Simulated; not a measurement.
Results at the PBE0-D4/def2-TZVP geometry: LUMO energy (PBE0/def2-TZVPP) 0.59 eV; size of the dipole moment (B3LYP/def2-TZVPP) 1.41 D; LUMO energy (ωB97M-V/def2-TZVPP) 2.04 eV.

Each molecule was computed in one conformer, which needn't be the lowest.

Question: Which molecule gave them?
A. `FCNC[SiH3]`
B. `C[SiH2]C(N)F`
C. `CN[SiH](C)F`
D. `FC1=C([SiH3])N1`

Answer: B. The others give `FC1=C([SiH3])N1`: -0.45, 1.39, 1.61; `FCNC[SiH3]`: 0.55, 0.92, 2.07; `CN[SiH](C)F`: 1.01, 1.96, 2.44.

B3LYP here is the variant with VWN-RPA as its local correlation; programs differ in this.

Wall times of runs on species here: PBE0-D4/def2-TZVP vibrational analysis (3 runs), 3 to 6.8 min each. They ran on 2 to 4 threads of Arm Neoverse V1 (where recorded). Some shared hosts; development build.
